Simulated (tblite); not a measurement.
Compound: C3H8Si2.
Numbering: `[CH:1]#[C:2][SiH2:3][CH2:4][SiH3:5]` (hydrogens: H6 on C1; H7, H8 on Si3; H9, H10 on C4; H11, H12, H13 on Si5)

Computed with GFN2-xTB (tblite), gas phase: Langevin dynamics at 400 K from the optimised GFN2-xTB geometry, time step 0.5 fs, friction 0.01 fs⁻¹, 2000 steps.

Start geometry:
```
atom  x, y, z in Å
C1      2.324    1.795    0.455
C2      1.799    0.713    0.454
Si3     0.983   -0.948    0.421
C4     -0.524   -0.838   -0.733
Si5    -1.922    0.310   -0.154
H6      2.783    2.742    0.457
H7      1.961   -1.921   -0.090
H8      0.579   -1.304    1.787
H9     -0.188   -0.510   -1.718
H10    -0.929   -1.841   -0.873
H11    -3.025    0.259   -1.121
H12    -2.416   -0.141    1.150
H13    -1.429    1.684   -0.053
```

The statistics below take the 31 frames saved every 25 fs from 250 to 1000 fs; their kinetic temperature (all 3N coordinates) averages 400 K.

Task: How do the bond lengths spread?

Result: 
```tsv
bond	start (Å)	mean (Å)	standard deviation (Å)	shortest (Å)	longest (Å)
C1≡C2	1.202	1.206	0.010	1.181	1.227
C2–Si3	1.851	1.863	0.032	1.809	1.929
Si3–C4	1.902	1.919	0.032	1.861	1.984
C4–Si5	1.899	1.914	0.038	1.837	2.026
C1–H6	1.053	1.058	0.032	0.994	1.128
Si3–H7	1.472	1.487	0.055	1.381	1.622
Si3–H8	1.468	1.487	0.069	1.390	1.609
C4–H9	1.091	1.098	0.031	1.043	1.159
C4–H10	1.091	1.098	0.035	1.032	1.176
Si5–H11	1.468	1.476	0.043	1.393	1.593
Si5–H12	1.466	1.479	0.051	1.389	1.593
Si5–H13	1.463	1.476	0.037	1.414	1.560
```

Task: Give the same statistics for bond angles, one of each kind.

Result: 
| angle | start (°) | mean (°) | standard deviation (°) | smallest (°) | largest (°) |
| --- | --- | --- | --- | --- | --- |
| C2–C1–H6 | 179.9 | 169.3 | 4.8 | 158.3 | 178.2 |
| C1–C2–Si3 | 179.0 | 163.1 | 8.8 | 143.6 | 177.3 |
| C2–Si3–C4 | 108.0 | 110.5 | 7.1 | 98.2 | 121.6 |
| C2–Si3–H7 | 107.9 | 108.6 | 7.6 | 96.7 | 129.7 |
| C2–Si3–H8 | 108.8 | 107.0 | 6.2 | 91.2 | 119.9 |
| C4–Si3–H7 | 110.7 | 110.4 | 5.9 | 95.3 | 120.7 |
| H7–Si3–H8 | 110.2 | 109.5 | 6.1 | 96.2 | 120.5 |
| Si3–C4–Si5 | 115.7 | 117.9 | 4.9 | 109.1 | 129.6 |
| Si3–C4–H9 | 108.7 | 108.5 | 6.0 | 94.7 | 122.8 |
| Si5–C4–H9 | 108.7 | 108.3 | 5.9 | 96.7 | 120.3 |
| H9–C4–H10 | 106.0 | 104.2 | 6.4 | 91.8 | 117.0 |
| C4–Si5–H11 | 109.3 | 109.4 | 5.5 | 100.4 | 119.5 |
| H11–Si5–H12 | 108.8 | 109.2 | 8.0 | 94.7 | 129.6 |

Task: How far does each atom move about its mean position (frames aligned on the start, all atoms weighted alike), and what rms force does it feel?

Result: 
```tsv
atom	rms displacement (Å)	rms force (eV/Å)
C1	0.31	1.73
C2	0.30	1.30
Si3	0.26	1.49
C4	0.49	1.71
Si5	0.25	1.62
H6	0.47	1.16
H7	0.83	0.96
H8	0.73	1.12
H9	1.12	1.12
H10	1.09	1.19
H11	0.69	0.77
H12	0.73	0.86
H13	0.47	0.73
```

The displacements run from 0.25 to 1.12 Å, the largest at H9.

Task: How widely does the potential energy scatter, against a harmonic estimate?

Result: Mean 0.59 eV above the start, standard deviation 0.112 eV, range 0.42 to 0.90 eV. For 33 classical harmonic modes at 400 K the canonical values are 33kT/2 = 0.57 eV and kT·√(33/2) = 0.140 eV.

The run is classical and short, so these are rough statistics of one trajectory.

The cost below is that of the whole dynamics run. Time: 34 s; peak memory 0.18 GiB. Hardware: Intel Xeon at 2.50 GHz, one thread, shared host with 64 logical CPUs at a one-minute load of 55.
